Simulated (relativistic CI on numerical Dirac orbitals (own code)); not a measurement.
Calculated at this level of theory: Dirac-Coulomb-Breit CI, orbitals from a KLI potential per configuration, a model potential for QED, unscaled Slater integrals (own radial code, finite nucleus).

The strongest absorption lines from the ground level of an ion, among the configurations computed and to levels below about 352 eV (vacuum wavelength in nm, gf): 3.8710 (14), 3.8789 (3.4), 3.8817 (4.2), 3.8860 (13), 3.8860 (3.9), 3.9081 (1.4), 4.8464 (2.1), 4.8695 (1.6).

**Question.** Which ion is it?
A. Ds37+
B. Og47+
C. Og45+
D. Og43+

**Answer.** C. Og45+ has 73 electrons and the ground level 5s2.5p6.5d5 2D_5/2; the strongest line goes to 5s2.5p6.5d4.5f 2D°_5/2. The pattern of lines fixes the number of electrons, and along that sequence the line energies rise steadily with the charge (about as its square where n changes within one kind of shell, about linearly where n is kept but much faster in heavy ions where fine structure, which grows about as Z⁴, sets the gap, and irregularly where shells cross), which fixes Z. Configurations outside the model, such as inner-shell arrays, can give stronger lines. At this charge energies of transitions that change n are usually good to better than 1 %, and those within a shell (Δn = 0) to a few per cent.

LS names give the leading component of a level, which can be under half, so a name can repeat, a term be missing and a line seem to break the LS rules.

The run behind this took 1.5 s of wall time on one thread of Arm Neoverse V1. The host was shared, so the time is rough.
